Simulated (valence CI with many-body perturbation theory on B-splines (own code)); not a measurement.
**Questions on Rg²⁹⁺**

Calculated by configuration interaction combined with many-body perturbation theory (CI+MBPT): four valence electrons over a frozen Dirac-Fock core [Xe] 4f14 5d10, radial functions for each j: 8 s, 8 p, 9 d, 9 f, 6 g, 3 h, 2 i, with the one-electron correlation potential Σ1, the two-electron term Σ2, the three-electron term Σ3, Breit, model QED; selected CI, second order for the rest, scaled by the run's own slope (own B-spline code, finite nucleus).

No measured spectrum was set against this ion. As an estimate, large intervals hold to a few tenths of a per cent, small ones and those within an open d or f shell to about a per cent. Core correlation moves these levels by up to 21000 cm⁻¹, and in measured spectra 5 to 20 % of such shifts remained as error; rates that hang on mixing are uncertain with them. The start configuration was taken from a lighter ion of the sequence.

Levels are named by their leading jj configuration (3d3/2^4 stands for four electrons in 3d with j = 3/2), which in mixed levels can hold well under half, so a name can repeat and another be missing.

Rates and lifetimes use the calculated energies. Strong lines usually hold to 10 to 20 %, long lifetimes can be off by a factor of two.

(1) What is the ground level?

(2) Name the longest-lived excited levels whose lifetime is computed, and their main decay.

(3) Where does the other parity begin?

(4) What is the ionisation energy?

(5) How well does LS coupling describe the low levels?

## Answers

(1) (5f5/2^4) J=4, composition 44 % 5f4 5I + 37 % 5f4 3H + 8 % 5f4 1G, g = 0.758.

(2) (5f5/2^4) J=2 at 20002 cm⁻¹ lives 118 s, mostly by E2 to (5f5/2^4) J=4; (5f5/2^3 5f7/2) J=8 at 76181 cm⁻¹ lives 3.71 s, mostly by M1 to (5f5/2^3 5f7/2) J=7; (5f5/2^4) J=0 at 61841 cm⁻¹ lives 643 ms, mostly by E2 to (5f5/2^4) J=2.

(3) At (5f5/2^3 6s) J=4, 38269 cm⁻¹.

(4) 788.94 eV.

(5) Among the lowest 20 levels the leading LS term, summed over configurations, holds 43 % on average. For single configurations the figures are 42 % in LS and 94 % in jj coupling. Terms mix most in the J = 5 level at 89068 cm⁻¹, where the leading one holds 25 %.

Cost: the calculation behind this needed 7.8 min (wall time) on one thread of Intel Xeon at 2.3 GHz. The host was shared with other jobs, which can slow a run.
